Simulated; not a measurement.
Starting geometry of a relaxation: Bis(trichlorosilyl)methane, multiplicity 3.

```xyz
11

Cl     3.1679    -0.1678    -1.0009
Si     1.5653     0.5744    -0.1221
Cl     1.9558     0.9167     1.8078
Cl     0.9678     2.3583    -0.9876
C      0.1431    -0.7371    -0.2758
Si    -1.6140    -0.1952     0.2448
Cl    -2.3428     1.0842    -1.0934
Cl    -1.5981     0.6935     2.0561
Cl    -2.7653    -1.8735     0.3336
H      0.4458    -1.5753     0.3325
H      0.0745    -1.0782    -1.2950
```
Charge 0, spin multiplicity 3.

### Question
Does this structure survive relaxation with PBE0/def2-SVP, unrestricted, and what comes out?

### Answer
After 41 energy evaluations the energy has fallen by 3.51 eV and it ends as a complex of CH2Cl5Si2 + Cl (closest contact Cl8···Cl9 2.7 Å), SMILES Cl[Si](Cl)C[Si](Cl)(Cl)Cl.[Cl]. Against the intended bonding: No longer counted as bonds: Si6–Cl9 (2.04 → 2.99 Å). The end point (C1): very flat minimum (lowest mode 18 cm⁻¹; its symmetry is not resolved).

Final geometry:
```xyz
11

Cl     3.1339    -0.2313    -1.0177
Si     1.4625     0.3385     0.0305
Cl     1.7460    -0.1282     2.0012
Cl     1.2514     2.3668    -0.1545
C     -0.0096    -0.5742    -0.6554
Si    -1.7535     0.0256    -0.2935
Cl    -2.1652     1.6680    -1.4833
Cl    -1.8662     0.7252     1.7096
Cl    -1.9509    -1.9878     1.9132
H      0.0625    -1.6144    -0.2950
H      0.0890    -0.5883    -1.7550
```

At this level the state lies 4.36 eV above the end found at multiplicity 1. At the end point <S²> = 2.00. On the way the run lingered on a plateau 0.228 eV above its end. Which piece holds the spin is not read from the run. Bonds are judged by distance (1.2 times the sum of covalent radii, 1.32 for bridging hydrogen, 1.5 where pieces are held stiffly; atoms across a flat four-ring of two O, N, S or halogen bridges, and doubly bridged s-block atoms, are not joined).

The first relaxation and Hessian took about 70 core-minutes (a rough figure).
